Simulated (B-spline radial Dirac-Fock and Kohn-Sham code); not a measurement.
# Compton profile of Ra⁸⁰⁺

System: radium as Ra⁸⁰⁺, [He] 2s2 2p4.

Input of the calculation (task.json; shells as n, l, electrons):

```json
{"items": [{
  "Z": 88,
  "q": 80,
  "cfg": [[1, 0, 2], [2, 0, 2], [2, 1, 4]],
  "A": 226,
  "rrms": 5.7211,
  "do": ["scatter"],
  "s": [0.0, 0.05, 0.1, 0.15, 0.2, 0.25, 0.3, 0.35, 0.4, 0.45, 0.5, 0.6, 0.7, 0.8, 0.9, 1.0, 1.1, 1.2, 1.4, 1.6, 1.8, 2.0, 2.5, 3.0, 3.5, 4.0, 5.0, 6.0],
  "pz": [0, 0.1, 0.2, 0.3, 0.4, 0.5, 0.6, 0.8, 1.0, 1.2, 1.4, 1.6, 1.8, 2.0, 2.5, 3.0, 4.0, 5.0, 7.0, 10.0, 15.0, 20.0, 30.0, 40.0, 60.0, 100.0],
  "hv_scatter": [2000, 5000, 8047.8, 17479.3, 20000, 30000, 50000, 500000]
}]}
```

Launch: `python xray_run.py task.json out`

Level of theory: the impulse approximation on configuration-average Dirac-Fock orbitals; a B-spline atomic structure program. pz is in atomic units of momentum; subshell profiles are per electron, for a selection of subshells; open shells are spread over both j values by their weights.

| pz | J total | J 2s1/2 | J 2p1/2 | J 2p3/2 |
| --- | --- | --- | --- | --- |
| 0 | 0.1300 | 0.0276 | 0.0133 | 0.0155 |
| 1.4 | 0.1297 | 0.0274 | 0.0133 | 0.0155 |
| 1.6 | 0.1296 | 0.0274 | 0.0133 | 0.0155 |
| 1.8 | 0.1294 | 0.0273 | 0.0133 | 0.0155 |
| 2 | 0.1293 | 0.0272 | 0.0133 | 0.0155 |
| 2.5 | 0.1289 | 0.0270 | 0.0133 | 0.0155 |
| 3 | 0.1284 | 0.0268 | 0.0133 | 0.0155 |
| 4 | 0.1272 | 0.0262 | 0.0133 | 0.0154 |
| 5 | 0.1256 | 0.0255 | 0.0133 | 0.0154 |
| 7 | 0.1216 | 0.0236 | 0.0133 | 0.0154 |
| 10 | 0.1135 | 0.0202 | 0.0131 | 0.0151 |
| 15 | 0.09651 | 0.0138 | 0.0125 | 0.0140 |
| 20 | 0.07818 | 0.00833 | 0.0113 | 0.0121 |
| 30 | 0.04740 | 0.00235 | 0.00787 | 0.00748 |
| 40 | 0.02857 | 0.000859 | 0.00473 | 0.00387 |
| 60 | 0.01226 | 0.000692 | 0.00147 | 0.000889 |
| 100 | 0.003449 | 0.000314 | 0.000180 | 6.42e-05 |

J(0) = 0.1300. The 2s1/2 subshell gives the largest part, 42 %.

Mean momentum ⟨p⟩ by subshell (a.u.): 1s1/2 103, 2s1/2 37.6, 2p1/2 48.6, 2p3/2 40.4.
